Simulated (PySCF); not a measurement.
[Mn(CN)5]2-: Mn(III) (d4), charge -2. The structure is a PBE0-D3(BJ)/def2-SVP, IEF-PCM water geometry optimised for multiplicity 5; coordination trigonal bipyramidal, point group D3h, metal–donor distances 2.01–2.07 Å.

The d shell alone is too small an active space for [Mn(CN)5]2- (an active orbital has only 0.68 squared overlap with the free ion's shell): its levels, fitted parameters, g values and moments show what this model gives and aren't sound predictions.

```
11

Mn    0.000    0.000    0.000
C     0.000    0.000    2.006
N     0.000    0.000    3.171
C     0.000    0.000   -2.006
N     0.000    0.000   -3.171
C     2.072    0.000    0.000
N     3.238    0.000    0.000
C    -1.036    1.794    0.000
N    -1.619    2.804    0.000
C    -1.036   -1.794    0.000
N    -1.619   -2.804    0.000
```

Method (PySCF 2.14, density fitting): CASSCF(4,5) with orbitals averaged over all microstates of the shell, strongly contracted NEVPT2 on the averaged canonical orbitals; basis x2c-TZVPall on the metal, x2c-SVPall elsewhere; spin-free X2C; IEF-PCM water; spin-orbit coupling by state interaction with the mean-field operator over all roots.

Problem. What is the ground state?

Solution. 5A1' (S = 2, orbital degeneracy 1), orbital occupations from the lowest 1.0 1.0 1.0 1.0 0.0, by NEVPT2.

Problem. List the excited states of the same spin.

Solution. By NEVPT2: 5E' at 27329 cm⁻¹ (366 nm); 5E'' at 34205 cm⁻¹ (292 nm). The strongest, at 27329 cm⁻¹, has f = 2.8e-03.

Problem. Which is the lowest state of another spin?

Solution. 3A2'' at 15251 cm⁻¹ by NEVPT2; CASSCF alone puts it at 18519 cm⁻¹ above the same ground state.

Problem. Give the fitted ligand-field and repulsion parameters.

Solution. At CASSCF level (the NEVPT2 levels don't fit a ligand-field model well): orbital energies 0, 0, 4066, 4066, 24704 cm⁻¹; B = 986 cm⁻¹; C = 3850 cm⁻¹; B over its free-ion value at the same level 0.804; the fit misses the states by 544 cm⁻¹ rms, so splittings below that are unsure; ζ = 317 cm⁻¹ (free ion 363).

Problem. What are the magnetic parameters?

Solution. The ground multiplet follows a spin Hamiltonian with S = 2, g = 1.991, 1.991, 2.002, D = 2.27 cm⁻¹, E/|D| = 0.00 (spin-orbit part alone); the lowest levels hold 100 % of the spin-free ground state. μeff is 4.89 μB at 300 K and 4.83 μB at 10 K; the spin-only value is 4.90 μB.

NEVPT2 lifts 5E'' from 26819 to 34205 cm⁻¹; on the d shell alone such lifts tend to overshoot. NEVPT2 on the d shell alone tends to put d–d bands too high for such charged or covalently bound ions. Gaps between spin states lean to high spin in this active space.

The job took 23 s on one thread of Arm Neoverse V2 (shared host), with 188 basis functions and a peak of 0.85 GiB, launched as `OMP_NUM_THREADS=1 python lf_run.py task.json out`.
